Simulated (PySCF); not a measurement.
Computed spectra and the visible range. Vertical TDDFT excitations of isolated species (PySCF; the level stands beside each; core orbitals frozen in the response), one conformer each, no solvent. Ions are computed without counter-ions or solvent.

1. `c1occc(=S)c1N[SiH3]`
2. `[SiH2]1SCC=N1`
3. `c1nscc1C#C`
4. `CC(C)(C)[SiH3]`
5. `[O+]#CCC(F)F`
6. `N[SiH2]B(O)O`

Problem. For which of them does the calculation put a singlet between 380 and 750 nm?

Solution. 1.

1. (B3LYP/def2-SVPD on a GFN2-xTB geometry) 465 nm (f 0.000); 338 nm (f 0.160); 283 nm (f 0.000); 281 nm (f 0.073); 269 nm (f 0.117). S1 lies in the visible range (380 to 750 nm), at 465 nm, dark in the vertical dipole picture (f under 0.0005); light of that wavelength is blue, and its complementary colour is yellow; a Tamm–Dancoff triplet lies at 565 nm, without intensity as long as spin–orbit coupling is left out.
2. (CAM-B3LYP/def2-SVPD on a GFN2-xTB geometry) 267 nm (f 0.001); 226 nm (f 0.010); 224 nm (f 0.001); 203 nm (f 0.020); 193 nm (f 0.006).
3. (PBE0/def2-SVPD on a GFN2-xTB geometry) 243 nm (f 0.187); 236 nm (f 0.001); 214 nm (f 0.001); 211 nm (f 0.008); 210 nm (f 0.000).
4. (PBE0/def2-SVPD on a GFN2-xTB geometry) 171 nm (f 0.003); 155 nm (f 0.409); 154 nm (f 0.010 summed over 2 states); 146 nm (f 0.022); 144 nm (f 0.138 summed over 2 states) [of 8 roots; the last level is left out, as the window may have cut its degenerate partner].
5. (PBE0/def2-SVPD on a PBE0-D3(BJ)/def2-SVP geometry) 205 nm (f 0.001); 205 nm (f 0.070); 166 nm (f 0.001); 161 nm (f 0.025); 159 nm (f 0.002).
6. (PBE0/def2-SVPD on a PBE0-D3(BJ)/def2-SVP geometry) 226 nm (f 0.004); 191 nm (f 0.006); 189 nm (f 0.031); 173 nm (f 0.012); 171 nm (f 0.014).

Wall times: TDDFT CAM-B3LYP/def2-SVPD (10 atoms), 52 s; TDDFT B3LYP/def2-SVPD (16 atoms), 60 s; TDDFT PBE0/def2-SVPD (4 runs, 9 to 17 atoms), 28 to 99 s each. They ran on one thread of Arm Neoverse V1 or Intel Xeon at 2.5 GHz (where recorded). The times give a sense of scale, and aren't a controlled comparison. Some hosts were shared with other jobs, which can slow a run.
